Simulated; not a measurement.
The rutherfordium ion Rf3+, configuration [Rn] 5f14 7s1 (the NIST ground configuration).

Calculated with a radial shooting solver on a logarithmic mesh with Libxc functionals: Dirac Kohn-Sham, HCTH/407, spin-unpolarised, spherical densities, finite nucleus; Fermi nuclear charge, rms radius 5.95 fm (estimated from 0.836 A^(1/3) + 0.57 fm).

Energy parts (eV):
part                       energy
total                 -1053883.04
kinetic                1397582.72
electron-nucleus      -2817277.49
Hartree                 382778.58
exchange-correlation    -16966.84

Orbitals (lengths in bohr, moments of r in powers of bohr; <r^-3> diverges for s and p1/2; r(90%) holds 90 % of the orbital's charge):
| orbital | occ. | eigenvalue (eV) | <r^-3> | <r^2> | r(90%) | small-component weight |
|---|---|---|---|---|---|---|
| 1s1/2 | 2 | -157111.4 | - | 0.0001815 | 0.0212 | 1.71e-01 |
| 2s1/2 | 2 | -30864.68 | - | 0.002613 | 0.0741 | 4.13e-02 |
| 2p1/2 | 2 | -29962.32 | - | 0.001736 | 0.0632 | 4.17e-02 |
| 2p3/2 | 4 | -22772.94 | 55710 | 0.002887 | 0.0792 | 3.32e-02 |
| 3s1/2 | 2 | -8110.069 | - | 0.01705 | 0.180 | 1.44e-02 |
| 3p1/2 | 2 | -7680.766 | - | 0.01506 | 0.172 | 1.45e-02 |
| 3p3/2 | 4 | -5971.438 | 14610 | 0.02104 | 0.202 | 1.19e-02 |
| 3d3/2 | 4 | -5296.278 | 2636 | 0.01553 | 0.179 | 1.18e-02 |
| 3d5/2 | 6 | -4978.206 | 1867 | 0.01708 | 0.187 | 1.12e-02 |
| 4s1/2 | 2 | -2231.512 | - | 0.07722 | 0.374 | 5.49e-03 |
| 4p1/2 | 2 | -2027.545 | - | 0.07562 | 0.373 | 5.41e-03 |
| 4p3/2 | 4 | -1554.759 | 4127 | 0.1006 | 0.429 | 4.42e-03 |
| 4d3/2 | 4 | -1233.875 | 717.9 | 0.09691 | 0.429 | 4.21e-03 |
| 4d5/2 | 6 | -1151.922 | 492.1 | 0.1043 | 0.444 | 3.99e-03 |
| 4f5/2 | 6 | -728.5382 | 130.2 | 0.09226 | 0.432 | 3.64e-03 |
| 4f7/2 | 8 | -705.2111 | 119.6 | 0.09561 | 0.439 | 3.55e-03 |
| 5s1/2 | 2 | -550.5469 | - | 0.3092 | 0.741 | 1.97e-03 |
| 5p1/2 | 2 | -463.6399 | - | 0.3260 | 0.765 | 1.87e-03 |
| 5p3/2 | 4 | -336.6554 | 1099 | 0.4342 | 0.883 | 1.48e-03 |
| 5d3/2 | 4 | -209.5703 | 166.7 | 0.5129 | 0.974 | 1.25e-03 |
| 5d5/2 | 6 | -190.9946 | 111.6 | 0.5559 | 1.01 | 1.16e-03 |
| 6s1/2 | 2 | -105.8172 | - | 1.446 | 1.61 | 4.97e-04 |
| 6p1/2 | 2 | -78.4757 | - | 1.742 | 1.79 | 4.12e-04 |
| 6p3/2 | 4 | -57.2247 | 171.6 | 2.506 | 2.15 | 2.84e-04 |
| 5f5/2 | 6 | -48.3189 | 17.85 | 1.001 | 1.43 | 7.03e-04 |
| 5f7/2 | 8 | -45.2706 | 15.90 | 1.064 | 1.48 | 6.69e-04 |
| 7s1/2 | 1 | -27.8703 | - | 8.299 | 3.89 | 8.94e-05 |

The highest occupied level is 7s1/2 at -27.870 eV. The electron density at the nucleus is 1.717e+07 e/bohr^3. The density falls to 0.001 e/bohr^3 at r = 3.83 bohr. For comparison, the ionisation energy in NIST's Atomic Spectra Database is 31.87 eV (theoretical). In exact Kohn-Sham theory the highest level is minus the ionisation energy, but local and semilocal functionals leave it too shallow, through self-interaction and a potential that decays too fast; potentials with the right tail come closer. Summed over all electrons, <r^2> = 50.99 bohr^2, which gives a Langevin (diamagnetic) susceptibility term of -40.4 x 10^-6 cm^3/mol.

Beside tabulated values, note that spin-unpolarised runs miss the spin-polarisation part of the exchange energy of open shells.

The run behind this took 0.28 s of wall time on one thread (processor not recorded).
